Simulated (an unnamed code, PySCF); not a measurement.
Al(Me)(OH)(PH2) (CH6AlOP), SMILES [CH3][Al]([OH])[PH2].

Geometry optimised at B3LYP-D3(BJ)/def2-SVP. The structure was generated by enumeration; whether it is a known compound was not checked. The values are those of a single conformer.

Vertical ionisation energy (IE) and electron affinity (EA) in eV. Rows of orbital energies are one-electron estimates. Where ΔSCF, EOM or ADC give a negative EA the extra electron is unbound and the value depends on the basis.

```csv
level,IE,EA
"−ε(HOMO), −ε(LUMO), PBE0/def2-TZVP (PySCF)",7.04,0.42
"−ε(HOMO), −ε(LUMO), PBE/def2-TZVP (PySCF)",5.94,1.18
"ΔSCF, PBE0/def2-SVPD (unnamed code), final states of multiplicity 2 and 2",9.09,-0.56
"ΔSCF, PBE/def2-SVPD (unnamed code), final states of multiplicity 2 and 2",8.86,-0.43
```

What vertical singlet–triplet gap does ΔSCF give with PBE0/def2-SVPD (unnamed code) and with PBE/def2-SVPD (unnamed code)? (Estimate from the structure and the level; the computed values follow.)

4.78 and 4.56 eV (triplet above singlet where positive).
